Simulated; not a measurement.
Relaxation path of SbI3 (multiplicity 5). Level of theory: r2SCAN/def2-TZVP with def2 ECPs, unrestricted as run.

```xyz
4

Sb    -0.0020     0.0177     1.0108
I     -1.9123    -1.5131    -0.3204
I     -0.3491     2.3936    -0.3157
I      2.2634    -0.8982    -0.3747
```
Charge 0, spin multiplicity 5.

Energy above the end point at the optimiser's evaluations (trial steps that it rejected included):

```
evaluation | kcal/mol
        1 | ############################## 55.30
        4 | ############ 21.56
        6 | ###### 10.56
        9 |  0.75
       11 |  0.52
       14 |  0.47
       16 |  0.39
       19 |  0.15
       21 |  0.02
       24 |  0.00
       26 |  0.00
       29 |  0.00
```

Distances along the way (Å):

```csv
evaluation,Sb1–I2,Sb1–I4,I2–I4
1,2.79,2.81,4.22
6,3.42,3.46,3.39
12,4.29,4.33,3.05
17,4.19,4.26,3.04
23,3.99,4.31,3.04
29,3.99,4.33,3.04
```

Outcome: it ends as separated ISb + I2 (closest contact Sb1···I2 4.0 Å); very flat minimum (lowest mode 8 cm⁻¹; its symmetry is not resolved) (Cs). Spin–orbit coupling is left out, which matters for heavy atoms. Which piece holds the spin is not read from the run. At this level the state lies 88.4 kcal/mol above the end found at multiplicity 1. <S²> = 6.02.
